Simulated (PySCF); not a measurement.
## How methods differ on the ionisation energy of Np⁹¹⁺

Np⁹¹⁺ 1s2 → Np⁹²⁺ 1s1 [1s1/2^1, M_J = 1/2], as a difference of total energies. Calculation: PySCF 2.14, in an even-tempered Gaussian basis (14 s from 380 bohr⁻², ratio 2.4; 12 p from 500 bohr⁻², ratio 2.4; 3 d from 1500 bohr⁻², ratio 2.6; 3 f from 2300 bohr⁻², ratio 2.6); the two-component X2C-1e Hamiltonian. Correlated levels: nothing frozen; the 26 highest virtual spinors dropped. "Screened" scales the spin-orbit matrix elements by Boettger's factors to mimic the two-electron term; Breit and QED terms are absent.

| method | ionisation energy (eV) |
| --- | --- |
| GHF (screened spin-orbit) | 133329.9 |
| GMP2 (screened spin-orbit) | 133332.6 |

Task: How much does correlation contribute at GMP2 (screened spin-orbit)?

Result: 133332.6 − (133329.9) = 2.7 eV, measured against GHF (screened spin-orbit).

For this ion Breit and QED terms and the two-electron picture change, all absent here, outweigh the correlation shift from GHF to GMP2.

For comparison: 132911 ± 3 eV (theoretical estimate listed by NIST; NIST Atomic Spectra Database, ionization energies).
